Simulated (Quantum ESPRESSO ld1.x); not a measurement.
The numbers below are computed, except where a source is named.
Problem. Species: Np19+. Configuration: [Kr] 4d10 4f14 5s1 5p6 5d6 5f1 (not the ground configuration). Level of theory: Dirac Kohn-Sham, exchange-only B88, spin-unpolarised, spherical densities, point nucleus; open shells fill j = l - 1/2 first (ld1.x of Quantum ESPRESSO 7.5).

Spin-orbit splittings of the eigenvalues, e(l+1/2) - e(l-1/2), with zeta = 2 splitting/(2l+1) and mean radii in bohr:

shell  occ.  splitting (eV)  zeta (eV)  <r> j=l-1/2  <r> j=l+1/2
2p        6            4044       2696      0.04492      0.05530
3p        6           935.3      623.5       0.1358       0.1545
3d       10           188.6      75.44       0.1331       0.1386
4p        6           246.6      164.4       0.3117       0.3481
4d       10           45.39      18.16       0.3438       0.3545
4f       14           12.06      3.446       0.3409       0.3461
5p        6           65.64      43.76       0.6539       0.7187
5d        6           11.11      4.446       0.7691       0.7876
5f        1               ?          ?       0.8932       0.9013

Estimate the 5f splitting.

Solution. 2.449 eV (zeta = 0.6996 eV).

Run time: the run behind this took 0.78 s on one thread of Intel Xeon at 2.6 GHz. The host was shared with other jobs.
